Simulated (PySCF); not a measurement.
A GIAO shielding run with PySCF 2.14 (density fitting, scalar relativity only through the core potential, gas phase) on [RuCp(CO)2(C(OH)H)]+ ([O+]#[C-]->[Ru+2]1234(<-[C-]#[O+])(<-[CH-]=[OH+])<-[cH]5[cH]->1[cH]->2[cH-]->3[cH]->45, [C$_{8}$H$_{7}$O$_{3}$Ru]+):

```
$ OMP_NUM_THREADS=1 python probes_run.py task.json out

{"job": {"kind": "nmr", "xc": "PBE0", "basis": {"default": "pcSseg-1", "Ru": "def2-TZVP"}}, "charge": 1, "multiplicity": 1}
Ru     0.043998     0.216331    -0.350997
C     -0.902894     0.514956     1.665575
C      0.234631     1.392603     1.594102
C      1.387981     0.591812     1.444496
C      0.986100    -0.788359     1.424879
C     -0.428072    -0.823469     1.589230
H     -1.937973     0.821266     1.814958
H      0.212289     2.480389     1.652543
H      2.411866     0.957397     1.360314
H      1.653862    -1.647028     1.368107
H     -1.044511    -1.720605     1.649154
C      1.461349     0.381098    -1.598583
O      2.328350     0.469244    -2.325750
C     -0.972102     1.496668    -1.310505
O     -1.586879     2.276699    -1.859950
C     -0.706616    -1.219853    -1.403073
O     -0.920154    -1.201065    -2.677165
H     -0.988307    -2.177522    -0.924504
H     -1.295686    -2.027091    -3.028233
```

Hardware: 1 thread of an Intel Xeon Platinum 8488C, shared host. The job also computes population analyses, field gradients, ring-centre shieldings.

(1) How large is the calculation?

(2) How long does it take, and how much memory does it need?

(3) And these other runs on the same molecule and hardware: GIAO shielding at wB97X-D/pcSseg-1 (def2-TZVP on Ru)?

Answers

(1) 94 electrons, 262 basis functions and 1400 auxiliary functions.

(2) 95 s of wall time, with 17 SCF cycles and 5 response iterations; peak memory 1.5 GiB. Times on a shared host scatter by some tens of per cent.

(3) wB97X-D/pcSseg-1 (def2-TZVP on Ru): 262 functions, 100 s.
